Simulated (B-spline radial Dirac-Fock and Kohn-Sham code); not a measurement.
## Es³⁺: scattering cross sections and density moments

System: einsteinium as Es³⁺, configuration [Rn] 5f10.

The run's input, task.json:

```json
{"items": [{
  "Z": 99,
  "q": 3,
  "cfg": [[1, 0, 2], [2, 0, 2], [2, 1, 6], [3, 0, 2], [3, 1, 6], [3, 2, 10], [4, 0, 2], [4, 1, 6], [4, 2, 10], [4, 3, 14], [5, 0, 2], [5, 1, 6], [5, 2, 10], [5, 3, 10], [6, 0, 2], [6, 1, 6]],
  "A": 252,
  "rrms": 5.8505,
  "do": ["scatter"],
  "s": [0.0, 0.05, 0.1, 0.15, 0.2, 0.25, 0.3, 0.35, 0.4, 0.45, 0.5, 0.6, 0.7, 0.8, 0.9, 1.0, 1.1, 1.2, 1.4, 1.6, 1.8, 2.0, 2.5, 3.0, 3.5, 4.0, 5.0, 6.0],
  "pz": [0, 0.1, 0.14, 0.2, 0.29, 0.41, 0.58, 0.83, 1.2, 1.7, 2.4, 3.4, 4.8, 6.8, 9.7, 14.0, 20.0, 28.0, 40.0, 57.0, 80.0],
  "hv_scatter": [2000, 5000, 8047.8, 17479.3, 50000, 200000, 500000, 1000000]
}]}
```

Run with: `python xray_run.py task.json out`

Model: configuration-average Dirac-Fock orbitals. Program: a radial finite-basis atomic code.

```
Sum of ⟨r⟩                          : 48.13 bohr
Sum of ⟨r²⟩                         : 48.41 bohr²
Sum of ⟨1/r⟩                        : 901.39 per bohr
Langevin diamagnetic susceptibility : -38.3 × 10⁻⁶ cm³/mol
Lamb shielding (α²/3)Σ⟨1/r⟩         : 16000 ppm
```

Coherent scattering is the Thomson cross section weighted by f₀², without anomalous dispersion; incoherent scattering is Klein-Nishina weighted by S. The Lamb formula is the non-relativistic shielding expression. Electron correlation is left out.

| hν (keV) | coherent (b) | incoherent (b) | incoherent per electron (b) |
| --- | --- | --- | --- |
| 2 | 5610 | 2.642 | 0.0275 |
| 5 | 4126 | 8.543 | 0.0890 |
| 8.0478 | 3033 | 13.44 | 0.140 |
| 17.4793 | 1482 | 23.81 | 0.248 |
| 50 | 366.8 | 36.15 | 0.377 |
| 200 | 36.84 | 35.45 | 0.369 |
| 500 | 6.931 | 26.86 | 0.280 |
| 1000 | 1.851 | 20.00 | 0.208 |

Incoherent scattering overtakes coherent scattering between 200 and 500 keV.

Values without a named source are computed, but for edge energies of neutral atoms, which are taken from tables.
